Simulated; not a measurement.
Ge6H8 (the lowest singlet isomer of a short search). Total charge 0; singlet. Geometry PBE0-D4/def2-SVP, basis def2-TZVP.

```csv
atom,x (Å),y (Å),z (Å)
Ge1,0.319,0.207,2.556
Ge2,-0.335,-0.257,-2.394
Ge3,-1.259,0.191,-0.170
Ge4,1.170,-2.056,-1.550
Ge5,1.218,-0.403,0.170
Ge6,-1.637,1.594,1.730
H7,-1.817,-1.193,0.270
H8,0.388,-3.334,-1.215
H9,1.163,1.514,2.173
H10,2.155,0.723,-0.332
H11,0.654,0.931,-2.659
H12,-3.054,1.338,2.279
H13,2.459,-2.352,-2.333
H14,-1.424,3.097,1.478
```

```json
{"run": "A", "HOMO (eV)": "-5.55", "LUMO (eV)": "-3.36"}
{"run": "B", "HOMO (eV)": "-5.49", "LUMO (eV)": "-3.12"}
{"run": "C", "HOMO (eV)": "-5.57", "LUMO (eV)": "-3.20"}
{"run": "D", "HOMO (eV)": "-6.10", "LUMO (eV)": "-2.63"}
```

The structure comes from a short search, and lower isomers may exist.

Q: The runs used B97M-V, LDA (SPW92), PBE0, r2SCAN. Estimate which is which.

A: A LDA (SPW92) (0 % exact exchange); B B97M-V (0 % exact exchange); C r2SCAN (0 % exact exchange); D PBE0 (25 % exact exchange). Exact exchange lowers occupied and raises empty levels; among semilocal functionals meta-GGAs tend to open the gap a little, and such runs are hard to tell apart. The gap grows from 2.19 eV (LDA (SPW92)) to 3.47 eV (PBE0). The restricted singlet is unstable towards broken spin symmetry in Hartree–Fock (as tested in another run); at LDA (SPW92)/def2-TZVP, B97M-V/def2-TZVP, r2SCAN-D4/def2-TZVP, PBE0-D4/def2-TZVP this wasn't settled.

Run times: 4 timed runs behind this (inputs of 14 atoms) took 7 to 40 s of wall time each, on 4 threads of Intel Xeon Platinum 8259CL. Among them: r2SCAN-D4/def2-TZVP single point, 17 s; PBE0-D4/def2-TZVP single point, 32 s; B97M-V/def2-TZVP single point, 40 s. The times give a sense of scale, and aren't a controlled comparison. The hosts were shared, so the times are rough. The program was a development build.
